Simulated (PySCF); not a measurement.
From one molecule to another.

First species: C9H7N.
SMILES: `C1=CC=C2N=CC=CC2=C1`

Second species: [RuCp(CO)2(H2O)]+, C₇H₇O₃Ru (charge +1 and singlet state).
Z-matrix (Å and degrees, PBE0-D3(BJ)/def2-SVP geometry), rows numbered from 1:
```
Ru
C   1  2.2401
C   2  1.4121  1   71.18
C   3  1.4372  1   68.74  2   118.70
C   4  1.4374  1   73.18  3   114.57
C   5  1.4120  1   71.99  4   118.71
H   2  1.0897  1  124.23  3   121.36
H   3  1.0905  1  123.30  2  -121.78
H   4  1.0893  1  124.96  3  -122.66
H   5  1.0905  1  123.31  4  -119.51
H   6  1.0897  1  124.22  2   121.19
C   1  1.8914  2  152.42  3   101.04
O  12  1.1372  1  175.87  2   -51.07
C   1  1.8911  2  115.27  3   -54.58
O  14  1.1372  1  175.86  2    61.99
O   1  2.1823  2   94.68  3  -151.10
H  16  0.9659  1  119.36  2  -131.50
H  16  0.9659  1  119.32  2    94.47
```

Levels: CAM-B3LYP/def2-SVPD for HOMO energy, LUMO energy, HOMO–LUMO gap and static isotropic polarisability; TDDFT CAM-B3LYP/def2-SVPD for lowest singlet excitation; TDA CAM-B3LYP/def2-SVPD for lowest triplet excitation (Tamm–Dancoff). Geometries: PBE0-D3(BJ)/def2-SVP. All species are isolated and taken at one optimised geometry (atoms past krypton carry core potentials, spin–orbit coupling is left out); the electronic structure was computed with PySCF and density fitting.

| property | column X | column Y |
| --- | --- | --- |
| HOMO energy | -7.98 eV | -12.84 eV |
| LUMO energy | -0.62 eV | -5.20 eV |
| HOMO–LUMO gap | 7.36 eV | 7.64 eV |
| lowest singlet excitation | 4.56 eV | 3.39 eV |
| lowest triplet excitation (Tamm–Dancoff) | 3.17 eV | 2.78 eV |
| static isotropic polarisability | 110.8 au | 109.4 au |

Question: Which column belongs to which species?

Answer: Column X is the first species and column Y the second. The first has 17 atoms and 68 electrons, the second 18 and 116; their charges are 0 and +1, their HOMO energies -7.98 eV and -12.84 eV.

Question: How does each property change from the first species to the second?

Answer: HOMO energy -4.86 eV; LUMO energy -4.58 eV; HOMO–LUMO gap +0.28 eV; lowest singlet excitation -1.17 eV; lowest triplet excitation (Tamm–Dancoff) -0.39 eV; static isotropic polarisability -1.4 au.

On the first: The polarisability is 16.42 Å³ as a volume (1 au = 0.148185 Å³), or 1.63 au for each of the 68 electrons. No computed singlet falls in the visible range (750 to 380 nm, 1.65 to 3.26 eV); S1 lies 1.30 eV above its blue end.

On the second: No computed singlet falls in the visible range (750 to 380 nm, 1.65 to 3.26 eV); S1 lies 0.13 eV above its blue end. The vertical singlet–triplet gap S1 − T1 is 0.61 eV (TDDFT singlet less Tamm–Dancoff triplet; S1: HOMO→LUMO, weight 0.82; T1: HOMO→LUMO, weight 0.83). Atoms past krypton carry effective core potentials; spin–orbit coupling is left out.

Time and hardware: of two timed runs behind this (TDDFT CAM-B3LYP/def2-SVPD; inputs of 17 to 18 atoms), the shorter needed 4.2 min of wall time and the longer 6.6 min, on one thread of Arm Neoverse V2 (where recorded). Some hosts were shared with other jobs, which can slow a run.
